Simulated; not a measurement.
Results of a calculation; reference values are marked as such.
Task: The plutonium ion Pu+, configuration [Rn] 5f6 7s1. Code: a radial shooting solver on a logarithmic mesh with Libxc functionals. Model: scalar-relativistic Kohn-Sham, SCAN, spin-unpolarised, spherical densities, finite nucleus; meta-GGA in the generalised Kohn-Sham scheme; Fermi nuclear charge, rms radius 5.8948 fm. Some entries of the table are withheld. Estimate them.

orbital,occ.,eigenvalue (eV),<r> (bohr),<r^2> (bohr^2)
1s,2,-122311.4,0.01322,0.0002464
2s,2,-23100.98,0.05546,0.003667
2p,6,-19054.81,0.05199,0.003316
3s,2,-5893.350,0.1431,0.02346
3p,6,-4771.422,0.1478,0.02538
3d,10,-3824.584,0.1347,0.02121
4s,2,(1),(2),0.1078
4p,6,-1165.014,0.3337,0.1264
4d,10,-803.6281,0.3460,0.1377
4f,14,-426.0134,0.3405,(3)
5s,2,-347.1112,0.6403,0.4579
5p,6,-232.5858,(4),0.5824
5d,10,-113.5929,0.8429,0.8069
6s,2,-55.3914,1.421,2.260
6p,6,-28.8656,(5),3.573
7s,1,-8.9283,3.750,15.79
5f,6,(6),1.409,2.522

Result: 
(1) 4s eigenvalue (eV): -1532.537
(2) 4s <r> (bohr): 0.3092
(3) 4f <r^2> (bohr^2): 0.1355
(4) 5p <r> (bohr): 0.7206
(5) 6p <r> (bohr): 1.780
(6) 5f eigenvalue (eV): -8.0608

The calculation behind this took 0.18 s (wall time) on one thread (processor not recorded).
